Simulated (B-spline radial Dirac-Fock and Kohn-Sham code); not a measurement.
How core holes in Cf³⁺ decay

System: Cf³⁺ in the configuration [Rn] 5f9.

Level of theory: one-electron (LDA, Dirac) transition rates at Dirac-Fock energies; a radial atomic solver.

Partial widths are in eV. Coster-Kronig decay leaves a hole in the same principal shell; its rates are the weakest part of the model, often 1.5 to 2.5 times too large and more for N holes. Holes without an open Auger channel, or with an unreliable SCF state, are not listed.

```
hole  radiative  Auger  Coster-Kronig  total  fluorescence yield  lifetime (fs)
   K        117   2.31              0    119               0.981        0.00552
  L1       3.41   2.33           11.4   17.2               0.198         0.0383
  L2       5.81   3.15           2.49   11.4               0.507         0.0575
  L3       4.81   4.93              0   9.73               0.494         0.0676
  M1      0.172   1.80           18.3   20.3             0.00848         0.0325
  M2      0.182   1.90           13.6   15.7              0.0116         0.0419
  M3      0.205   2.80           8.75   11.8              0.0175         0.0560
  M4      0.278   3.86          0.403   4.54              0.0612          0.145
  M5      0.255   4.16              0   4.42              0.0577          0.149
  N1     0.0113  0.559           13.6   14.1            0.000800         0.0465
  N2     0.0136  0.602           11.5   12.1             0.00112         0.0542
  N3    0.00930  0.693           8.36   9.06             0.00103         0.0727
  N4    0.00639  0.825           5.19   6.02             0.00106          0.109
  N5    0.00492  0.943           5.66   6.61            0.000745         0.0996
  N6   0.000220  0.619              0  0.619            0.000355           1.06
  N7   0.000195  0.706              0  0.706            0.000277          0.932
```

Values without a named source are computed, but for edge energies of neutral atoms, which are taken from tables.
